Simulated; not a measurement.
Results of a calculation; reference values are marked as such.
Species: Md-. Configuration: [Rn] 5f14 7s2. Level of theory: scalar-relativistic Kohn-Sham, LDA (Slater exchange, VWN5 correlation), spin-polarised, spherical densities, finite nucleus; Fermi nuclear charge, rms radius 5.89 fm (estimated from 0.836 A^(1/3) + 0.57 fm); hard spherical wall at 3.5 bohr (a radial shooting solver on a logarithmic mesh with Libxc functionals).

Normalised radial functions P(r) = r R(r), r in bohr:

```
   r/bohr * 6p, o 5f, + 6d (the largest magnitude, 1.01, reaches the edge; | marks zero, & curves that meet)
 0.001766                             &
 0.002336                             &
 0.003091                             &
 0.004123                             &*
 0.005455                             &*
 0.007218                             & *
  0.00955                             & *
  0.01264                             &  *
  0.01672                             &   *
  0.02212                             o+  *
   0.0295                             o + *
  0.03904                             |o+*
  0.05165                             *o  +
  0.06834                         *   |  o+
  0.09042                       *     |   + o
   0.1196                        *    | +      o
   0.1583                           + | *          o
   0.2111                       +     |       *     o
   0.2794                        +    |     *   o
   0.3696                         *  o|+
   0.4891               o *           |       +
   0.6471    o                *       |        +
   0.8562  o                          | +     *
    1.133      o             +        |                    *
    1.511          +  o               |                       *
    1.999       +          o          |                 *
    2.645           +           o     |         *
      3.5                             &
```

6p: eigenvalue -2.184 eV, 4 radial nodes at r = 0.0524, 0.149, 0.338, 0.749 bohr, <r> = 1.60 bohr, 90 % of the charge inside 2.31 bohr. 5f: eigenvalue 20.317 eV, 1 radial node at r = 0.363 bohr, <r> = 1.12 bohr, 90 % of the charge inside 1.85 bohr. 6d (empty): eigenvalue 26.322 eV, 3 radial nodes at r = 0.136, 0.357, 0.895 bohr, <r> = 2.02 bohr, 90 % of the charge inside 2.74 bohr.

Timing: the calculation behind this needed 0.55 s on one thread (processor not recorded).
